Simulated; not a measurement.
The numbers below are computed, except where a source is named.
Species: Cl2+. Configuration: [Ne] 3s2 3p3.

Code: a radial shooting solver on a logarithmic mesh with Libxc functionals. Model: scalar-relativistic Kohn-Sham, PBEsol, spin-polarised, spherical densities, point nucleus; open shells are filled with parallel spins first.

Energy parts (hartree):
| part | energy |
|---|---|
| total | -459.40281 |
| kinetic | 461.46621 |
| electron-nucleus | -1082.04943 |
| Hartree | 187.87385 |
| exchange-correlation | -26.69343 |

Orbitals (lengths in bohr, moments of r in powers of bohr):
[
 {"orbital": "1s up", "occ.": "1", "eigenvalue (hartree)": "-101.9919", "<r>": "0.09107"},
 {"orbital": "1s down", "occ.": "1", "eigenvalue (hartree)": "-101.9690", "<r>": "0.09105"},
 {"orbital": "2s up", "occ.": "1", "eigenvalue (hartree)": "-10.28847", "<r>": "0.4445"},
 {"orbital": "2s down", "occ.": "1", "eigenvalue (hartree)": "-10.26627", "<r>": "0.4441"},
 {"orbital": "2p up", "occ.": "3", "eigenvalue (hartree)": "-8.06229", "<r>": "0.4068"},
 {"orbital": "2p down", "occ.": "3", "eigenvalue (hartree)": "-8.03179", "<r>": "0.4064"},
 {"orbital": "3s up", "occ.": "1", "eigenvalue (hartree)": "-1.70088", "<r>": "1.437"},
 {"orbital": "3s down", "occ.": "1", "eigenvalue (hartree)": "-1.55154", "<r>": "1.449"},
 {"orbital": "3p up", "occ.": "3", "eigenvalue (hartree)": "-1.21318", "<r>": "1.587"},
 {"orbital": "3p down", "occ.": "0", "eigenvalue (hartree)": "-1.07062", "<r>": "1.623"}
]

The highest occupied level is 3p up at -33.012 eV. Spin moment in Bohr magnetons: 3. Summed over all electrons, <r^2> = 15.32 bohr^2, which gives a Langevin (diamagnetic) susceptibility term of -12.1 x 10^-6 cm^3/mol. For comparison, the ionisation energy in NIST's Atomic Spectra Database is 39.8 eV (semi-empirical). In exact Kohn-Sham theory the highest level is minus the ionisation energy, but local and semilocal functionals leave it too shallow, through self-interaction and a potential that decays too fast; potentials with the right tail come closer. The density falls to 0.001 e/bohr^3 at r = 3.27 bohr.

Time and hardware: the calculation behind this took 0.12 s on one thread (processor not recorded).
